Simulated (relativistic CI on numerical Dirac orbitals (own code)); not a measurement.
## Energy levels of Es⁹³⁺

These numbers are calculated, not measured: Dirac-Coulomb-Breit CI, KLI orbitals optimised for each configuration, model QED (radiative potential, 1s self-energy scaled to tabulated hydrogen-like ionisation energies), unscaled Slater integrals (own radial code, finite nucleus).

Configurations in the expansion (outside the closed core 1s2): 2s2.2p2, 2s.2p3, 2p4, 2s2.2p.3s, 2s2.2p.3p, 2p3.3s, 2s2.2p.3d, 2p3.3p, 2p3.3d, 2s.2p2.3s, 2s.2p2.3p, 2s.2p2.3d, 2s2.2p.4s, 2s2.2p.4p, 2s2.2p.4d, 2s2.2p.4f, 2s2.3s2, 2s2.3s.3p, 2s2.3s.3d, 2s2.2p.5s, 2s2.3p2, 2s2.2p.5p, 2s2.2p.5d, 2s2.2p.5f, 2s2.2p.5g, 2s2.3p.3d, 2s.2p2.4s, 2s.2p.3s2, 2s2.3d2, 2s.2p2.4p, 2s.2p2.4d, 2s.2p2.4f, 2s.2p.3s.3p, 2s.2p.3s.3d, 2s.2p.3p2, 2s.2p.3p.3d. Levels of other configurations are missing.

The lowest level is 2s2.2p2 3P_0, with 67 % of that term; Hund's rules for 2s2.2p2 give 3P with J = 0, in agreement.

```
No.      Configuration  Term  J   E (eV)    %  Next component (%)  Landé g
  1            2s2.2p2    3P  0      0.0   67               33 1S         
  2            2s2.2p2    3P  1   5775.9  100                        1.442
  3            2s2.2p2    1D  2   5790.6   66               34 3P    1.093
  4        2s.2p3(2P°)   3P°  2   6281.9   50              24 5S°    1.435
  5        2s.2p3(2P°)   1P°  1   6417.3   32              29 3D°    1.100
  6            2s2.2p2    3P  2  11635.5   66               34 1D    1.264
  7            2s2.2p2    1S  0  11734.1   67               33 3P         
  8        2s.2p3(4S°)   5S°  2  12026.4   51              46 3D°    1.518
  9        2s.2p3(2D°)   3D°  3  12071.1  100                        1.255
 10        2s.2p3(2P°)   3P°  0  12188.4  100                             
 11        2s.2p3(4S°)   3S°  1  12221.2   54              44 3D°    1.281
 12        2s.2p3(2D°)   1D°  2  12223.6   74              21 3D°    1.009
 13        2s.2p3(2P°)   3P°  1  12231.1   65              33 1P°    1.236
 14                2p4    3P  2  12758.3   67               33 1D    1.269
 15                2p4    1S  0  12859.1   66               34 3P         
 16        2s.2p3(2P°)   3P°  2  17981.3   50              21 5S°    1.415
 17        2s.2p3(2P°)   1P°  1  18115.9   34              27 3D°    1.115
 18                2p4    3P  1  18580.0  100                        1.442
 19                2p4    1D  2  18594.8   67               33 3P    1.089
 20          2s2.2p.3s   3P°  0  21467.8  100                             
 21          2s2.2p.3s   3P°  1  21470.9   67              33 1P°    1.263
 22          2s2.2p.3p    3D  1  21607.7   74               22 1P    0.595
 23          2s2.2p.3p    3P  0  21696.6   66               33 1S         
 24  2s.2p2(3P)<4P>.3s    5P  1  21944.6   39               33 3S    1.943
 25  2s.2p2(3P)<4P>.3s    3P  0  22011.9   67               32 1S         
 26  2s.2p2(1S)<2S>.3p   3P°  1  22100.8   33              19 5D°    1.276
 27  2s.2p2(1S)<2S>.3p   3P°  0  22105.1   54              38 5D°         
 28          2s2.2p.3p    3D  2  23352.8   51               33 1D    1.120
 29          2s2.2p.3p    3P  1  23354.8   49               30 3S    1.489
 30          2s2.2p.3d   3F°  2  23442.4   75              20 1D°    0.718
```

Energies count from the lowest computed level; ° marks odd parity. Percentages are summed over parent terms; the parents shown are those of the largest component, closed shells are left out there, and <> holds an intermediate term.

The mean weight of the leading LS term, summed over parents, in these 30 levels is 65 %, and that of the leading jj configuration (from the same eigenvectors) 100 %, so jj coupling describes them better and the LS labels are nominal.

At this charge energies of transitions that change n are usually good to better than 1 %, and those within a shell (Δn = 0) to a few per cent.

LS names give the leading component of a level, which can be under half, so a name can repeat, a term be missing and a line seem to break the LS rules.

Run time: the run behind this took 5.1 s (wall time) on one thread (processor not recorded).
